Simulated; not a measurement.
Results of a calculation; reference values are marked as such.
Kinetic energies: the exact non-interacting value of the Kohn-Sham orbitals and orbital-free approximations, as 100 (|E| - |E exact|)/|E exact|, negative where the magnitude is too small. Species: H 1s1; P [Ne] 3s2 3p3; Cm+ [Rn] 5f7 7s2; Mc [Rn] 5f14 6d10 7s2 7p3; Be [He] 2s2. Level of theory: non-relativistic Kohn-Sham, LDA (Slater exchange, Perdew-Wang correlation), spin-polarised, spherical densities, point nucleus (a radial shooting solver on a logarithmic mesh with Libxc functionals). Every spin shell is full or empty, so the densities are truly spherical. Functionals are evaluated on that one density, not self-consistently.

functional,H,P,Cm+,Mc,Be
exact (hartree),0.466675,339.244,28378.9,43567.1,14.3088
Thomas-Fermi,-9.01,-7.39,-4.34,-4.10,-10.26
TF + vW/5,+10.99,+4.97,+2.32,+2.16,+8.42
APBEK,+1.53,+0.29,+0.06,+0.04,+0.10
revAPBEK,+2.42,+0.66,+0.18,+0.16,+0.92
Perdew 92,+2.12,-0.51,-0.63,-0.62,+0.14
Thakkar,+1.89,-0.03,-0.82,-0.88,+0.33
Pearson,-2.89,-1.61,-0.77,-0.74,-4.20
Ernzerhof,+5.80,+0.12,-0.45,-0.45,+2.21

Cost: 5 timed runs behind this needed 0.1 to 0.53 s of wall time each (median 0.18 s), on one thread (processor not recorded).
